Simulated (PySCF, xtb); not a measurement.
CH9NOSi3, SMILES O1[SiH2]N[C@@H]([SiH2]1)[SiH3].

GFN2-xTB (xtb) at its own geometry gives an orbital gap of 4.38 eV and a dipole moment of 1.51 D.

Geometry: PBE0-D3(BJ)/def2-SVP. The structure was generated by enumeration; whether it is a known compound was not checked. One conformer was computed; it need not be the lowest.

Q: What does PBE/def2-TZVP (PySCF) give? (The exact figures need the calculation; the answer reports its results.)

A: gap 4.66 eV (levels -5.58 and -0.92 eV), dipole 1.51 D.
